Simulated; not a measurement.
The numbers below are computed, except where a source is named.
Species: Al4+. Configuration: [He] 2s1 2p5 3d1 (not the ground configuration). Level of theory: Dirac Kohn-Sham, PBE, spin-unpolarised, spherical densities, finite nucleus; open shells fill j = l - 1/2 first; Fermi nuclear charge, rms radius 3.061 fm (a radial shooting solver on a logarithmic mesh with Libxc functionals).

X-ray form factor f0, the Fourier transform of the density (f0(0) = 9):

sin(theta)/lambda (1/angstrom),f0 (electrons)
0.05,8.882
0.1,8.564
0.15,8.127
0.2,7.649
0.25,7.177
0.3,6.724
0.4,5.866
0.5,5.055
0.6,4.310
0.8,3.121
1,2.349
1.25,1.803
1.5,1.509
2,1.188

The calculation behind this took 0.08 s (wall time) on one thread (processor not recorded).
